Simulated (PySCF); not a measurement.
# Potential energy of AtC along the bond

Set-up: PySCF, scalar-relativistic core potentials, basis sets At def2-SVP with ECP60, C def2-SVP. Energies in eV from At + C in their ground configurations at the same level. State: ²Π (doublet), unpaired electrons π ↑.

All columns are UHF. A positive dipole means At(−)C(+).

```tsv
R (Å)	E (eV)	μ (D)	Mulliken charge on At (basis-dependent)	HOMO (eV)	LUMO (eV)	Mayer bond order	⟨S²⟩
1.853	0.708	-2.75	0.16	-8.74	0.99	1.48	0.77
1.940	0.085	-2.38	0.11	-9.00	0.83	1.40	0.77
2.026	-0.272	-1.98	0.06	-9.21	0.67	1.34	0.77
2.090	-0.414	-1.68	0.03	-9.34	0.56	1.30	0.77
2.155	-0.476	-1.36	0.00	-9.44	0.44	1.25	0.77
2.220	-0.480	-1.05	-0.02	-9.50	0.34	1.20	0.78
2.306	-0.429	-0.64	-0.04	-9.52	0.21	1.09	0.85
2.414	-0.340	-0.17	-0.05	-9.50	0.14	0.87	1.03
2.543	-0.257	0.21	-0.05	-9.46	0.15	0.61	1.23
2.715	-0.184	0.46	-0.05	-9.44	-0.11	0.38	1.42
```

⟨S²⟩ of the unrestricted solution departs from its pure value on part of the curve, where spin states mix. These are scalar-relativistic numbers at best; spin–orbit coupling would shift them, the dissociation energy most. Hartree–Fock leaves out correlation, which carries a large part of most bond energies and some tenths to 1 eV of ionisation energies. The state is the lowest determinant that a PBE0 search found; another state may lie lower at other levels.
